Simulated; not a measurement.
The lawrencium ion Lr39+, configuration [Kr] 4d10 4f14 5s2 5p2.

Method: scalar-relativistic Kohn-Sham, PBE, spin-polarised, spherical densities, finite nucleus; open shells are filled with parallel spins first (spin-orbit coupling, left out, can overturn this in heavy ions); Fermi nuclear charge, rms radius 5.95 fm (estimated from 0.836 A^(1/3) + 0.57 fm); computed with a radial shooting solver on a logarithmic mesh with Libxc functionals.

Energy parts (eV):
| part | energy |
|---|---|
| total | -999383.26 |
| kinetic | 1247040.99 |
| electron-nucleus | -2504455.08 |
| Hartree | 272350.64 |
| exchange-correlation | -14319.81 |

Orbitals (lengths in bohr, moments of r in powers of bohr; <r^-3> diverges for s and p1/2; r(max) is where P^2 peaks; r(90%) holds 90 % of the orbital's charge):
[
 {"orbital": "1s up", "occ.": "1", "eigenvalue (eV)": "-155120.6", "r(max)": "0.006493", "<r^-3>": "-", "<r^4>": "1.044e-07", "r(90%)": "0.0215"},
 {"orbital": "1s down", "occ.": "1", "eigenvalue (eV)": "-155119.7", "r(max)": "0.006493", "<r^-3>": "-", "<r^4>": "1.044e-07", "r(90%)": "0.0215"},
 {"orbital": "2s up", "occ.": "1", "eigenvalue (eV)": "-31444.91", "r(max)": "0.04015", "<r^-3>": "-", "<r^4>": "0.00001343", "r(90%)": "0.0753"},
 {"orbital": "2s down", "occ.": "1", "eigenvalue (eV)": "-31444.39", "r(max)": "0.04015", "<r^-3>": "-", "<r^4>": "0.00001343", "r(90%)": "0.0753"},
 {"orbital": "2p up", "occ.": "3", "eigenvalue (eV)": "-25191.69", "r(max)": "0.03565", "<r^-3>": "78170", "<r^4>": "0.00001401", "r(90%)": "0.0760"},
 {"orbital": "2p down", "occ.": "3", "eigenvalue (eV)": "-25190.94", "r(max)": "0.03565", "<r^-3>": "78170", "<r^4>": "0.00001401", "r(90%)": "0.0760"},
 {"orbital": "3s up", "occ.": "1", "eigenvalue (eV)": "-9191.071", "r(max)": "0.1146", "<r^-3>": "-", "<r^4>": "0.0004697", "r(90%)": "0.182"},
 {"orbital": "3s down", "occ.": "1", "eigenvalue (eV)": "-9190.465", "r(max)": "0.1146", "<r^-3>": "-", "<r^4>": "0.0004697", "r(90%)": "0.182"},
 {"orbital": "3p up", "occ.": "3", "eigenvalue (eV)": "-7495.189", "r(max)": "0.1204", "<r^-3>": "19930", "<r^4>": "0.0006190", "r(90%)": "0.196"},
 {"orbital": "3p down", "occ.": "3", "eigenvalue (eV)": "-7494.545", "r(max)": "0.1204", "<r^-3>": "19930", "<r^4>": "0.0006189", "r(90%)": "0.196"},
 {"orbital": "3d up", "occ.": "5", "eigenvalue (eV)": "-6280.803", "r(max)": "0.09900", "<r^-3>": "1969", "<r^4>": "0.0004853", "r(90%)": "0.185"},
 {"orbital": "3d down", "occ.": "5", "eigenvalue (eV)": "-6280.179", "r(max)": "0.09900", "<r^-3>": "1969", "<r^4>": "0.0004852", "r(90%)": "0.185"},
 {"orbital": "4s up", "occ.": "1", "eigenvalue (eV)": "-3410.591", "r(max)": "0.2529", "<r^-3>": "-", "<r^4>": "0.008678", "r(90%)": "0.376"},
 {"orbital": "4s down", "occ.": "1", "eigenvalue (eV)": "-3409.536", "r(max)": "0.2530", "<r^-3>": "-", "<r^4>": "0.008669", "r(90%)": "0.376"},
 {"orbital": "4p up", "occ.": "3", "eigenvalue (eV)": "-2851.585", "r(max)": "0.2755", "<r^-3>": "5713", "<r^4>": "0.01263", "r(90%)": "0.414"},
 {"orbital": "4p down", "occ.": "3", "eigenvalue (eV)": "-2850.408", "r(max)": "0.2755", "<r^-3>": "5716", "<r^4>": "0.01260", "r(90%)": "0.413"},
 {"orbital": "4d up", "occ.": "5", "eigenvalue (eV)": "-2384.036", "r(max)": "0.2768", "<r^-3>": "532.0", "<r^4>": "0.01483", "r(90%)": "0.433"},
 {"orbital": "4d down", "occ.": "5", "eigenvalue (eV)": "-2382.702", "r(max)": "0.2768", "<r^-3>": "532.7", "<r^4>": "0.01477", "r(90%)": "0.432"},
 {"orbital": "4f up", "occ.": "7", "eigenvalue (eV)": "-1927.596", "r(max)": "0.2336", "<r^-3>": "126.3", "<r^4>": "0.01326", "r(90%)": "0.424"},
 {"orbital": "4f down", "occ.": "7", "eigenvalue (eV)": "-1926.294", "r(max)": "0.2335", "<r^-3>": "126.5", "<r^4>": "0.01317", "r(90%)": "0.423"},
 {"orbital": "5s up", "occ.": "1", "eigenvalue (eV)": "-1674.542", "r(max)": "0.4935", "<r^-3>": "-", "<r^4>": "0.1017", "r(90%)": "0.691"},
 {"orbital": "5s down", "occ.": "1", "eigenvalue (eV)": "-1668.471", "r(max)": "0.4927", "<r^-3>": "-", "<r^4>": "0.1015", "r(90%)": "0.691"},
 {"orbital": "5p up", "occ.": "2", "eigenvalue (eV)": "-1463.556", "r(max)": "0.5423", "<r^-3>": "1978", "<r^4>": "0.1467", "r(90%)": "0.758"},
 {"orbital": "5p down", "occ.": "0", "eigenvalue (eV)": "-1457.088", "r(max)": "0.5418", "<r^-3>": "1980", "<r^4>": "0.1468", "r(90%)": "0.758"},
 {"orbital": "5d up", "occ.": "0", "eigenvalue (eV)": "-1270.383", "r(max)": "0.5762", "<r^-3>": "184.4", "<r^4>": "0.1923", "r(90%)": "0.813"},
 {"orbital": "5d down", "occ.": "0", "eigenvalue (eV)": "-1264.074", "r(max)": "0.5760", "<r^-3>": "184.1", "<r^4>": "0.1929", "r(90%)": "0.814"},
 {"orbital": "6s up", "occ.": "0", "eigenvalue (eV)": "-1005.410", "r(max)": "0.8419", "<r^-3>": "-", "<r^4>": "0.6964", "r(90%)": "1.11"},
 {"orbital": "6s down", "occ.": "0", "eigenvalue (eV)": "-1001.319", "r(max)": "0.8414", "<r^-3>": "-", "<r^4>": "0.6976", "r(90%)": "1.11"}
]

The highest occupied level is 5p up at -1463.6 eV. For comparison, the ionisation energy in NIST's Atomic Spectra Database is 1570 eV (theoretical). In exact Kohn-Sham theory the highest level is minus the ionisation energy, but local and semilocal functionals leave it too shallow, through self-interaction and a potential that decays too fast; potentials with the right tail come closer. The density falls to 0.001 e/bohr^3 at r = 1.19 bohr. Spin moment in Bohr magnetons: 2.

Cost: the calculation behind this took 0.28 s on one thread (processor not recorded).
